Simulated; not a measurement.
Gas-phase electronic energies from the program, PBE0-D4/def2-TZVP geometries. CCSD(T)/CBS is the MP2 limit (def2-TZVPP, def2-QZVPP) plus CCSD(T) − MP2 in def2-TZVPP, frozen cores. Functionals use def2-TZVPP. def2 core potentials past Kr. For Ga, Sn outer-core shells are correlated without core-valence functions, which leaves a few kJ/mol of doubt a bond. Scalar relativity is left out up to krypton. Each species was taken in one conformer, which may not be the lowest.

Consider the redistribution: `F[CH2][GaH][SnH3]` + `CC[SiH2]N` → `CC[SiH2][SnH3]` + `[NH2][GaH][CH2]F`.

```tsv
level	ΔE (kJ/mol)
r2SCAN	23.9
SCS-MP2/def2-TZVPP	23.7
CCSD/def2-TZVPP	24.2
CCSD(T)/def2-TZVPP	21.1
```

Task: What does CCSD(T)/CBS give? (An estimate is asked.)

Result: The calculation gave: +20.7 kJ/mol. The listed levels differ from it by 3.2, 3.0, 3.5, 0.4 kJ/mol.

Largest T1 diagnostic among the species: 0.013.

The D4 term adds −3.1 kJ/mol with B3LYP and −1.8 kJ/mol with PBE0; it sums over pairs of atoms, weighted by their polarisabilities, and B3LYP, whose exchange is more repulsive, gets the larger term. From PBE to PBE0 (25 % exact exchange), in def2-TZVPP and without D4, ΔE moves by +4.2 kJ/mol.

B3LYP here is the variant with VWN-RPA as its local correlation; programs differ in this.

CCSD(T)/CBS has its own doubt, a few kJ/mol and more with outer-core shells, so smaller differences from it don't rank the levels.

Wall times of runs on species here (9 to 14 atoms): PBE0-D4/def2-TZVPP single point (4 runs), 1.6 to 7 s each on 2 to 4 threads, plus one NVIDIA H100 GPU for one of the runs; PBE0-D4/def2-TZVP vibrational analysis (2 runs), 2.2 to 5.2 min each on 2 to 4 threads. They ran on various AMD EPYC and Arm Neoverse processors. The hosts and some GPUs were shared with other jobs. The program was a development build.
